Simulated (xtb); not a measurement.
O2Ti, charge +1, doublet, geometry from GFN2-xTB (such geometries of metal compounds can be far from the true shape) (the multiplicity is a formal guess), atoms displaced at random by about 0.06 Å a coordinate; xtb with GFN2-xTB.

This input is right and runs as meant.

Here is a job for xtb.
```
$ xtb mol.xyz --gfn 2 --chrg 1 --uhf 1 --ohess --json

# file mol.xyz
3

Ti     0.22044060     0.10026060     0.34565364
O      0.52619662    -0.04996230    -1.30381914
O     -1.36907150    -0.19001826     0.24006988
```

It converges to -9.07239 Eh.

Edit:
```diff
-$ xtb mol.xyz --gfn 2 --chrg 1 --uhf 1 --ohess --json
+$ xtb mol.xyz --gfn 2 --chrg 1 --uhf 1 --ohess --solvent --json
```

What does the program do after this edit?

An option is misspelt. The program ignores the option; the run is otherwise unchanged.

Edit:
```diff
-$ xtb mol.xyz --gfn 2 --chrg 1 --uhf 1 --ohess --json
+$ xtb mol.xyz --gfn 3 --chrg 1 --uhf 1 --ohess --json
```

What happens when this is run?

--gfn 3 names no method. The program accepts it and gives the same energy as the correct input, -9.07239 Eh, so here the slip does no harm.

Edit:
```diff
-$ xtb mol.xyz --gfn 2 --chrg 1 --uhf 1 --ohess --json
+$ xtb mol.xyz --gfn 2 --chrg 1 --uhf 1 --ohess --iterations 3 --json
```

Predict the outcome of the edited job.

--iterations 3 is too few SCF cycles. The run doesn't converge: `-1- scf: Self consistent charge iterator did not converge`.
